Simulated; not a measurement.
Th IV, configuration [Rn] 5f1. Method: Dirac Kohn-Sham, BLYP, spin-unpolarised, spherical densities, finite nucleus; open shells fill j = l - 1/2 first; Fermi nuclear charge, rms radius 5.7848 fm; computed with a radial shooting solver on a logarithmic mesh with Libxc functionals.

Unscreened Slater integrals over Kohn-Sham orbitals (cm^-1). Large and small components are both included. Empty in this configuration: 5f7/2.

F0(5f5/2,5f5/2): 127080
F2(5f5/2,5f5/2): 62102
F4(5f5/2,5f5/2): 39954
F0(5f5/2,6p3/2): 110390
F2(5f5/2,6p3/2): 51811
G2(5f5/2,6p3/2): 38381
G4(5f5/2,6p3/2): 27726
F0(5f5/2,6p1/2): 118910
G2(5f5/2,6p1/2): 46900
F0(5f5/2,6s1/2): 126530
G3(5f5/2,6s1/2): 43682
F0(5f5/2,5f7/2): 125570
F2(5f5/2,5f7/2): 61306
F4(5f5/2,5f7/2): 39419
G2(5f5/2,5f7/2): 61256
G4(5f5/2,5f7/2): 39393
G6(5f5/2,5f7/2): 28677
F0(6p3/2,6p3/2): 101870
F2(6p3/2,6p3/2): 55937
F0(6p3/2,6p1/2): 107390
G2(6p3/2,6p1/2): 56083
F0(6p3/2,6s1/2): 111890
G1(6p3/2,6s1/2): 67106
F0(6p3/2,5f7/2): 109500
F2(6p3/2,5f7/2): 51889
G2(6p3/2,5f7/2): 39163
G4(6p3/2,5f7/2): 28176
F0(6p1/2,6p1/2): 114400
F0(6p1/2,6s1/2): 120280
G1(6p1/2,6s1/2): 82519
F0(6p1/2,5f7/2): 117780
G4(6p1/2,5f7/2): 33518
F0(6s1/2,6s1/2): 127500
F0(6s1/2,5f7/2): 125160
G3(6s1/2,5f7/2): 43685
F0(5f7/2,5f7/2): 124110
F2(5f7/2,5f7/2): 60573
F4(5f7/2,5f7/2): 38933
F6(5f7/2,5f7/2): 28335

Timing: the run behind this took 0.25 s on one thread (processor not recorded).
